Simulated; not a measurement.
Molecular dynamics of F₂GeH₂

The input (input.yaml):

```yaml
crystal:
  periodic: [false, false, false]
  atoms:
    - { symbol: Ge, position_ang: [-0.240252, -0.092028, 0.337318] }
    - { symbol: H, position_ang: [0.980067, 0.065138, 1.418982] }
    - { symbol: F, position_ang: [1.759161, 0.010117, 0.374594] }
    - { symbol: F, position_ang: [-0.682263, 1.344454, -0.554325] }
    - { symbol: H, position_ang: [-0.562013, -1.221583, -0.688668] }
basis:
  gaussian: { orbitals: def2-SVP }
hamiltonian:
  xc: b3lyp
md:
  timestep: 0.5
  n_steps: 200
  ensemble: nve
  temperature: 100.0
  initial_velocities: maxwell_boltzmann
  seed: 11218
```

Run as:

```bash
$ dft run input.yaml --threads 1 --pin off --max-ram 2048MiB --backend cpu --events-out ev --progress --plain --runs-dir out
```

It starts at the highest image of a converged band, a first-order saddle point between two minima.

Output, in part (one step line in 3, the closing report, with atoms numbered from 0):

```
md step     0: t =     0.00 fs  T =   100.0 K  F+E_penalty+E_count = -61973.45139334 eV  E_kin = 0.038778 eV  conserved = -61973.41261534 eV  (24 SCF iters)
md step     3: t =     1.50 fs  T =    86.8 K  F+E_penalty+E_count = -61973.44622244 eV  E_kin = 0.033656 eV  conserved = -61973.41256618 eV  (24 SCF iters)
md step     6: t =     3.00 fs  T =    59.3 K  F+E_penalty+E_count = -61973.43549115 eV  E_kin = 0.023009 eV  conserved = -61973.41248259 eV  (24 SCF iters)
md step     9: t =     4.50 fs  T =    45.5 K  F+E_penalty+E_count = -61973.43009562 eV  E_kin = 0.017650 eV  conserved = -61973.41244579 eV  (24 SCF iters)
md step    12: t =     6.00 fs  T =    57.5 K  F+E_penalty+E_count = -61973.43479618 eV  E_kin = 0.022309 eV  conserved = -61973.41248671 eV  (24 SCF iters)
md step    15: t =     7.50 fs  T =    81.9 K  F+E_penalty+E_count = -61973.44432931 eV  E_kin = 0.031773 eV  conserved = -61973.41255585 eV  (24 SCF iters)
md step    18: t =     9.00 fs  T =    97.4 K  F+E_penalty+E_count = -61973.45032256 eV  E_kin = 0.037771 eV  conserved = -61973.41255173 eV  (26 SCF iters)
md step    21: t =    10.50 fs  T =   108.3 K  F+E_penalty+E_count = -61973.45440598 eV  E_kin = 0.041981 eV  conserved = -61973.41242475 eV  (31 SCF iters)
md step    24: t =    12.00 fs  T =   159.7 K  F+E_penalty+E_count = -61973.47418800 eV  E_kin = 0.061927 eV  conserved = -61973.41226105 eV  (30 SCF iters)
md step    27: t =    13.50 fs  T =   309.6 K  F+E_penalty+E_count = -61973.53221517 eV  E_kin = 0.120042 eV  conserved = -61973.41217344 eV  (30 SCF iters)
md step    30: t =    15.00 fs  T =   594.2 K  F+E_penalty+E_count = -61973.64252325 eV  E_kin = 0.230403 eV  conserved = -61973.41212009 eV  (30 SCF iters)
md step    33: t =    16.50 fs  T =  1042.3 K  F+E_penalty+E_count = -61973.81617269 eV  E_kin = 0.404164 eV  conserved = -61973.41200872 eV  (31 SCF iters)
md step    36: t =    18.00 fs  T =  1702.8 K  F+E_penalty+E_count = -61974.07225485 eV  E_kin = 0.660309 eV  conserved = -61973.41194602 eV  (26 SCF iters)
md step    39: t =    19.50 fs  T =  2608.4 K  F+E_penalty+E_count = -61974.42376834 eV  E_kin = 1.011471 eV  conserved = -61973.41229691 eV  (28 SCF iters)
md step    42: t =    21.00 fs  T =  3663.0 K  F+E_penalty+E_count = -61974.83372075 eV  E_kin = 1.420436 eV  conserved = -61973.41328494 eV  (29 SCF iters)
md step    45: t =    22.50 fs  T =  4592.5 K  F+E_penalty+E_count = -61975.19517930 eV  E_kin = 1.780878 eV  conserved = -61973.41430149 eV  (28 SCF iters)
md step    48: t =    24.00 fs  T =  5126.4 K  F+E_penalty+E_count = -61975.40246972 eV  E_kin = 1.987919 eV  conserved = -61973.41455088 eV  (28 SCF iters)
md step    51: t =    25.50 fs  T =  5222.1 K  F+E_penalty+E_count = -61975.43913277 eV  E_kin = 2.025026 eV  conserved = -61973.41410684 eV  (24 SCF iters)
md step    54: t =    27.00 fs  T =  5040.3 K  F+E_penalty+E_count = -61975.36811974 eV  E_kin = 1.954524 eV  conserved = -61973.41359543 eV  (29 SCF iters)
md step    57: t =    28.50 fs  T =  4757.4 K  F+E_penalty+E_count = -61975.25820304 eV  E_kin = 1.844838 eV  conserved = -61973.41336543 eV  (28 SCF iters)
md step    60: t =    30.00 fs  T =  4455.9 K  F+E_penalty+E_count = -61975.14123596 eV  E_kin = 1.727901 eV  conserved = -61973.41333502 eV  (27 SCF iters)
md step    63: t =    31.50 fs  T =  4146.0 K  F+E_penalty+E_count = -61975.02109308 eV  E_kin = 1.607722 eV  conserved = -61973.41337099 eV  (28 SCF iters)
md step    66: t =    33.00 fs  T =  3810.7 K  F+E_penalty+E_count = -61974.89120727 eV  E_kin = 1.477721 eV  conserved = -61973.41348675 eV  (28 SCF iters)
md step    69: t =    34.50 fs  T =  3406.1 K  F+E_penalty+E_count = -61974.73455166 eV  E_kin = 1.320810 eV  conserved = -61973.41374174 eV  (29 SCF iters)
md step    72: t =    36.00 fs  T =  2850.4 K  F+E_penalty+E_count = -61974.51931735 eV  E_kin = 1.105335 eV  conserved = -61973.41398237 eV  (29 SCF iters)
md step    75: t =    37.50 fs  T =  2099.4 K  F+E_penalty+E_count = -61974.22760354 eV  E_kin = 0.814110 eV  conserved = -61973.41349371 eV  (29 SCF iters)
md step    78: t =    39.00 fs  T =  1381.7 K  F+E_penalty+E_count = -61973.94773297 eV  E_kin = 0.535813 eV  conserved = -61973.41192040 eV  (28 SCF iters)
md step    81: t =    40.50 fs  T =  1213.0 K  F+E_penalty+E_count = -61973.88199842 eV  E_kin = 0.470375 eV  conserved = -61973.41162385 eV  (28 SCF iters)
md step    84: t =    42.00 fs  T =  1678.7 K  F+E_penalty+E_count = -61974.06423912 eV  E_kin = 0.650964 eV  conserved = -61973.41327489 eV  (29 SCF iters)
md step    87: t =    43.50 fs  T =  2267.4 K  F+E_penalty+E_count = -61974.29327132 eV  E_kin = 0.879244 eV  conserved = -61973.41402775 eV  (29 SCF iters)
md step    90: t =    45.00 fs  T =  2676.9 K  F+E_penalty+E_count = -61974.45170088 eV  E_kin = 1.038037 eV  conserved = -61973.41366418 eV  (25 SCF iters)
md step    93: t =    46.50 fs  T =  2983.6 K  F+E_penalty+E_count = -61974.57019642 eV  E_kin = 1.156993 eV  conserved = -61973.41320301 eV  (29 SCF iters)
md step    96: t =    48.00 fs  T =  3335.8 K  F+E_penalty+E_count = -61974.70655749 eV  E_kin = 1.293560 eV  conserved = -61973.41299761 eV  (30 SCF iters)
md step    99: t =    49.50 fs  T =  3802.7 K  F+E_penalty+E_count = -61974.88766890 eV  E_kin = 1.474615 eV  conserved = -61973.41305367 eV  (28 SCF iters)
md step   102: t =    51.00 fs  T =  4357.8 K  F+E_penalty+E_count = -61975.10321846 eV  E_kin = 1.689881 eV  conserved = -61973.41333753 eV  (28 SCF iters)
md step   105: t =    52.50 fs  T =  4890.2 K  F+E_penalty+E_count = -61975.31008863 eV  E_kin = 1.896319 eV  conserved = -61973.41377008 eV  (29 SCF iters)
md step   108: t =    54.00 fs  T =  5233.1 K  F+E_penalty+E_count = -61975.44341058 eV  E_kin = 2.029275 eV  conserved = -61973.41413526 eV  (24 SCF iters)
md step   111: t =    55.50 fs  T =  5237.0 K  F+E_penalty+E_count = -61975.44481408 eV  E_kin = 2.030787 eV  conserved = -61973.41402693 eV  (27 SCF iters)
md step   114: t =    57.00 fs  T =  4897.0 K  F+E_penalty+E_count = -61975.31236856 eV  E_kin = 1.898969 eV  conserved = -61973.41339914 eV  (27 SCF iters)
md step   117: t =    58.50 fs  T =  4365.3 K  F+E_penalty+E_count = -61975.10587021 eV  E_kin = 1.692758 eV  conserved = -61973.41311255 eV  (29 SCF iters)
md step   120: t =    60.00 fs  T =  3738.5 K  F+E_penalty+E_count = -61974.86289075 eV  E_kin = 1.449734 eV  conserved = -61973.41315660 eV  (29 SCF iters)
md step   123: t =    61.50 fs  T =  3043.6 K  F+E_penalty+E_count = -61974.59310872 eV  E_kin = 1.180231 eV  conserved = -61973.41287752 eV  (30 SCF iters)
md step   126: t =    63.00 fs  T =  2389.7 K  F+E_penalty+E_count = -61974.33914255 eV  E_kin = 0.926675 eV  conserved = -61973.41246730 eV  (30 SCF iters)
md step   129: t =    64.50 fs  T =  1920.9 K  F+E_penalty+E_count = -61974.15718056 eV  E_kin = 0.744901 eV  conserved = -61973.41227994 eV  (30 SCF iters)
md step   132: t =    66.00 fs  T =  1701.4 K  F+E_penalty+E_count = -61974.07216845 eV  E_kin = 0.659758 eV  conserved = -61973.41241080 eV  (30 SCF iters)
md step   135: t =    67.50 fs  T =  1676.6 K  F+E_penalty+E_count = -61974.06298239 eV  E_kin = 0.650168 eV  conserved = -61973.41281414 eV  (30 SCF iters)
md step   138: t =    69.00 fs  T =  1698.0 K  F+E_penalty+E_count = -61974.07166787 eV  E_kin = 0.658446 eV  conserved = -61973.41322140 eV  (30 SCF iters)
md step   141: t =    70.50 fs  T =  1637.7 K  F+E_penalty+E_count = -61974.04804651 eV  E_kin = 0.635073 eV  conserved = -61973.41297387 eV  (30 SCF iters)
md step   144: t =    72.00 fs  T =  1588.3 K  F+E_penalty+E_count = -61974.02810414 eV  E_kin = 0.615894 eV  conserved = -61973.41220977 eV  (30 SCF iters)
md step   147: t =    73.50 fs  T =  1765.8 K  F+E_penalty+E_count = -61974.09735437 eV  E_kin = 0.684756 eV  conserved = -61973.41259793 eV  (30 SCF iters)
md step   150: t =    75.00 fs  T =  2058.9 K  F+E_penalty+E_count = -61974.21193276 eV  E_kin = 0.798391 eV  conserved = -61973.41354224 eV  (26 SCF iters)
md step   153: t =    76.50 fs  T =  2191.8 K  F+E_penalty+E_count = -61974.26337973 eV  E_kin = 0.849931 eV  conserved = -61973.41344856 eV  (27 SCF iters)
md step   156: t =    78.00 fs  T =  2182.0 K  F+E_penalty+E_count = -61974.25890962 eV  E_kin = 0.846127 eV  conserved = -61973.41278247 eV  (27 SCF iters)
md step   159: t =    79.50 fs  T =  2250.2 K  F+E_penalty+E_count = -61974.28487291 eV  E_kin = 0.872596 eV  conserved = -61973.41227738 eV  (27 SCF iters)
md step   162: t =    81.00 fs  T =  2580.2 K  F+E_penalty+E_count = -61974.41270341 eV  E_kin = 1.000559 eV  conserved = -61973.41214485 eV  (26 SCF iters)
md step   165: t =    82.50 fs  T =  3226.2 K  F+E_penalty+E_count = -61974.66345023 eV  E_kin = 1.251038 eV  conserved = -61973.41241185 eV  (26 SCF iters)
md step   168: t =    84.00 fs  T =  4094.3 K  F+E_penalty+E_count = -61975.00081469 eV  E_kin = 1.587685 eV  conserved = -61973.41312950 eV  (27 SCF iters)
md step   171: t =    85.50 fs  T =  4933.6 K  F+E_penalty+E_count = -61975.32739129 eV  E_kin = 1.913170 eV  conserved = -61973.41422132 eV  (25 SCF iters)
md step   174: t =    87.00 fs  T =  5396.0 K  F+E_penalty+E_count = -61975.50736442 eV  E_kin = 2.092463 eV  conserved = -61973.41490096 eV  (24 SCF iters)
md step   177: t =    88.50 fs  T =  5324.7 K  F+E_penalty+E_count = -61975.47888869 eV  E_kin = 2.064801 eV  conserved = -61973.41408767 eV  (24 SCF iters)
md step   180: t =    90.00 fs  T =  5008.6 K  F+E_penalty+E_count = -61975.35580798 eV  E_kin = 1.942225 eV  conserved = -61973.41358330 eV  (24 SCF iters)
md step   183: t =    91.50 fs  T =  4633.2 K  F+E_penalty+E_count = -61975.21114719 eV  E_kin = 1.796653 eV  conserved = -61973.41449438 eV  (24 SCF iters)
md step   186: t =    93.00 fs  T =  3988.0 K  F+E_penalty+E_count = -61974.96072132 eV  E_kin = 1.546451 eV  conserved = -61973.41427047 eV  (25 SCF iters)
md step   189: t =    94.50 fs  T =  3128.0 K  F+E_penalty+E_count = -61974.62614108 eV  E_kin = 1.212972 eV  conserved = -61973.41316919 eV  (24 SCF iters)
md step   192: t =    96.00 fs  T =  2395.8 K  F+E_penalty+E_count = -61974.34149641 eV  E_kin = 0.929045 eV  conserved = -61973.41245102 eV  (28 SCF iters)
md step   195: t =    97.50 fs  T =  2038.0 K  F+E_penalty+E_count = -61974.20263357 eV  E_kin = 0.790301 eV  conserved = -61973.41233294 eV  (28 SCF iters)
md step   198: t =    99.00 fs  T =  2094.7 K  F+E_penalty+E_count = -61974.22492125 eV  E_kin = 0.812299 eV  conserved = -61973.41262233 eV  (29 SCF iters)
md step   200: t =   100.00 fs  T =  2309.3 K  F+E_penalty+E_count = -61974.30850092 eV  E_kin = 0.895492 eV  conserved = -61973.41300893 eV  (24 SCF iters)
Total energy: -61974.30869249 eV, -2277.5138367536 hartree
Atom 0 at    -0.170755    -0.088201     0.377071 Å, force    -3.523959    -0.169445    -1.010714 eV/Å
Atom 1 at    -0.940053     0.271336     1.753913 Å, force     0.725631    -0.691948    -0.830479 eV/Å
Atom 2 at     1.451040    -0.020885     0.197834 Å, force     5.663306     1.691129     1.164358 eV/Å
Atom 3 at    -0.586048     1.355225    -0.553942 Å, force    -0.290710    -0.592994     0.214542 eV/Å
Atom 4 at     0.344510    -1.322246    -0.563655 Å, force    -2.574267    -0.236741     0.462293 eV/Å
Dipole moment:    -0.301526    -0.393903     0.380431 e Å
```

All steps were run. The conserved energy stayed within 0.46 meV per atom of its start (net change -0.079 meV per atom), so the integration is sound. The kinetic energy rose, since the run started high on the potential surface and went downhill. A run of 0.1 ps of so small a system gives no equilibrium averages. The orbitals stay closed-shell, which can raise the energy where a bond breaks towards radicals; this wasn't checked here.

Between its relaxed ends the band would form H2–F3 and break Ge1–H2, Ge1–F3. These pairs go: H2–F3 1.30 → 2.87 Å, Ge1–H2 1.64 → 1.62 Å, Ge1–F3 2.00 → 1.63 Å. In the last frame they stand as before the step (other bonds may differ from the relaxed reactants and products). It ends as one piece, F2GeH2. Pairs count as bonded within 1.25 times the sum of covalent radii (0.12 Å more for H–H).

Last frame:

```xyz
5
Properties=species:S:1:pos:R:3
Ge -0.171 -0.088 0.377
H -0.940 0.271 1.754
F 1.451 -0.021 0.198
F -0.586 1.355 -0.554
H 0.344 -1.322 -0.564
```

The run took 6.8 min on 1 thread of Arm Neoverse V1 (shared host), peak memory 0.13 GiB.
